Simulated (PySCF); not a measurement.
Excitations are Tamm–Dancoff values on a coarser integration grid. The basis has no diffuse functions, so Rydberg states are missing or too high.

Cartesian coordinates (Å):
```xyz
28

C     -1.5521     2.5419    -0.6594
N     -0.2266     1.9898    -0.4885
C      0.7719     2.9876    -0.1749
In     0.0115     0.0143     0.0868
N      1.8189    -0.9142    -0.3167
C      2.9024    -0.1631    -0.9107
C      2.2681    -2.0515     0.4550
N     -1.6777    -1.1685     0.2777
C     -1.5640    -2.6090     0.2213
C     -2.8345    -0.7149     1.0172
H     -1.5603     3.2953    -1.4863
H     -1.9479     3.0709     0.2475
H     -2.2809     1.7521    -0.9335
H      0.5629     3.5588     0.7674
H      1.7774     2.5313    -0.0682
H      0.8412     3.7494    -0.9915
H      2.5164     0.6779    -1.5221
H      3.6273     0.2611    -0.1667
H      3.5038    -0.8143    -1.5931
H      1.4114    -2.6134     0.8802
H      2.9469    -1.7831     1.3066
H      2.8428    -2.7645    -0.1877
H     -1.4749    -3.1005     1.2259
H     -0.6864    -2.9162    -0.3832
H     -2.4676    -3.0558    -0.2637
H     -2.8989     0.3924     1.0246
H     -3.7774    -1.0963     0.5512
H     -2.8538    -1.0576     2.0850
```
Charge 0, multiplicity 1.

Estimate the HOMO, HOMO–LUMO gap, S1 oscillator strength, S1–T1 gap (TDA), dipole moment, brightest of the four lowest singlets (TDA), T1 excitation (TDA) and LUMO that PBE-D3(BJ)/def2-TZVP // PBE-D3(BJ)/def2-SVP (PySCF 2.14.0) returns for this input.


```yaml
HOMO: -4.48 eV
HOMO–LUMO gap: 2.40 eV
S1 oscillator strength: 0.071
S1–T1 gap (TDA): 0.61 eV
dipole_moment: 0.86 D
brightest of the four lowest singlets (TDA): 2.81 eV
T1 excitation (TDA): 2.20 eV
LUMO: -2.08 eV
```
